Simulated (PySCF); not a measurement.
Lowest singlet excitation (eV) of eight silicon and germanium compounds: TDDFT-PBE beside TDDFT-PBE0, computed with PySCF for isolated molecules in the bases named; differences from unrounded values. The eight are the first of their class met in an unordered collection, after screening for sound electronic states; none was chosen by its value. Each molecule has one DFT geometry for both levels.

```tsv
molecule	basis	TDDFT-PBE0	TDDFT-PBE	difference
C4H9FSi, SMILES F[SiH]1CCCC1	def2-SVPD	7.33	6.70	-0.64
CH₇F₂NSi₂, SMILES NC([SiH2]F)[SiH2]F	def2-SVPD	5.60	?	?
CH₅FO₂Si₂, SMILES F[Si@H]1OCO[SiH2]1	def2-SVPD	6.29	5.46	-0.83
C₃H₈FNSi, SMILES C/C=N/[C@H](F)[SiH3]	def2-SVPD	5.52	5.22	-0.30
Si(F)(Cl)(Br)(NH2) (BrClFH₂NSi), SMILES N[Si](F)(Cl)Br	def2-SVPD	6.87	5.94	-0.93
aminosilylcyclopropane (C₃H₉NSi), SMILES N[SiH2]C1CC1	def2-SVPD	6.21	5.56	-0.65
Ge(F)(Cl)(OH)2 (ClFGeH2O2), SMILES [OH][Ge]([OH])([F])[Cl]	def2-SVPD	6.87	?	?
BrGeH3Se, SMILES [Se](Br)[GeH3]	def2-SVPD	2.64	?	?
```

Question: Complete the blanks. (An estimate is asked for; the answer gives what the named calculation found.)

Answer: 
- Ge(F)(Cl)(OH)2 (ClFGeH2O2), SMILES [OH][Ge]([OH])([F])[Cl], TDDFT-PBE: 5.94
- Ge(F)(Cl)(OH)2 (ClFGeH2O2), SMILES [OH][Ge]([OH])([F])[Cl], difference: -0.93
- BrGeH3Se, SMILES [Se](Br)[GeH3], TDDFT-PBE: 2.47
- BrGeH3Se, SMILES [Se](Br)[GeH3], difference: -0.17
- CH₇F₂NSi₂, SMILES NC([SiH2]F)[SiH2]F, TDDFT-PBE: 4.67
- CH₇F₂NSi₂, SMILES NC([SiH2]F)[SiH2]F, difference: -0.93

TDDFT-PBE lies below TDDFT-PBE0 in 8 and above it in 0 of the eight; the mean signed difference is -0.67 and the largest -0.93 eV.
